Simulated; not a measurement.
Coupled-cluster diagnostics for NbS(OMe)3 (C3H9NbO3S).

Geometry of the singlet (PBE-D4/def2-SVP):

```
atom   x (Å)   y (Å)   z (Å)
 Nb1   0.015  -0.047  -0.089
  S2   0.353  -1.054  -1.992
  O3  -0.787   1.625  -0.449
  C4  -1.279   2.533  -1.401
  H5  -1.143   2.140  -2.433
  H6  -0.743   3.503  -1.316
  H7  -2.362   2.718  -1.230
  O8   1.690   0.175   0.756
  C9   3.081  -0.011   0.716
 H10   3.385  -0.541  -0.214
 H11   3.412  -0.611   1.592
 H12   3.601   0.971   0.752
 O13  -1.127  -1.135   0.950
 C14  -1.869  -2.322   1.062
 H15  -1.794  -2.927   0.132
 H16  -2.940  -2.087   1.249
 H17  -1.493  -2.930   1.914
```

In the def2 sets Nb takes a core potential; there is no spin–orbit coupling. Correlated methods freeze 11 core orbitals; core or outer-core shells of Nb are correlated, in sets that lack core-valence functions.

Question: Estimate the CCSD(T) correlation energy, the shares of MP2 and (T), T1 and the reference's ⟨S²⟩ for: charge 0, singlet, own geometry in def2-SVP; and the rough time on 2 threads of AMD EPYC 7R13 on a shared host and a share (18 GiB) of an NVIDIA H100 80GB HBM3.

Answer: 
```csv
state,basis,correlation (eV),MP2 share (%),(T) share (%),T1,⟨S²⟩ (pure),wall time
"charge 0, singlet, own geometry",def2-SVP,-42.156,94.1,4.0,0.021,0.00 (0.00),5.5 s
```
Customary marks for T1 are 0.02 (closed shells), 0.045 (open shells) and about 0.05 (3d metals). T1 exceeds 0.02 in 1 of 1 rows and 0.045 in 0; the higher it lies, the less the single-reference result can be trusted.
